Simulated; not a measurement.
Pa2+, 89 electrons, occupied as [Rn] 5f1.5 6d1 7p0.5 (fractional occupations, a model configuration). All-electron calculation, scalar-relativistic Kohn-Sham, r2SCAN, spin-unpolarised, spherical densities, finite nucleus; meta-GGA in the generalised Kohn-Sham scheme; Fermi nuclear charge, rms radius 5.6995 fm. Program: a radial shooting solver on a logarithmic mesh with Libxc functionals. Some entries of the table are withheld. Estimate them.

| orbital | occ. | eigenvalue (eV) | r(max) (bohr) |
|---|---|---|---|
| 1s | 2 | -113033.9 | 0.008288 |
| 2s | 2 | -21096.54 | 0.04911 |
| 2p | 6 | -17601.97 | 0.04184 |
| 3s | 2 | (1) | 0.1388 |
| 3p | 6 | -4356.610 | 0.1413 |
| 3d | 10 | -3490.644 | 0.1156 |
| 4s | 2 | (2) | 0.3096 |
| 4p | 6 | -1049.427 | 0.3301 |
| 4d | 10 | (3) | 0.3335 |
| 4f | 14 | -368.8661 | 0.2914 |
| 5s | 2 | -315.5070 | 0.6474 |
| 5p | 6 | -217.3768 | 0.7177 |
| 5d | 10 | -111.3721 | 0.8137 |
| 6s | 2 | -62.4170 | 1.386 |
| 6p | 6 | -38.3458 | 1.641 |
| 5f | 1.5 | -17.5741 | 1.098 |
| 6d | 1 | -15.2854 | 2.251 |
| 7p | 0.5 | -10.5392 | 4.181 |

Answer. 
(1) 3s eigenvalue (eV): -5333.166
(2) 4s eigenvalue (eV): -1369.785
(3) 4d eigenvalue (eV): -719.6349

Timing: the calculation behind this took 0.13 s of wall time on one thread (processor not recorded).
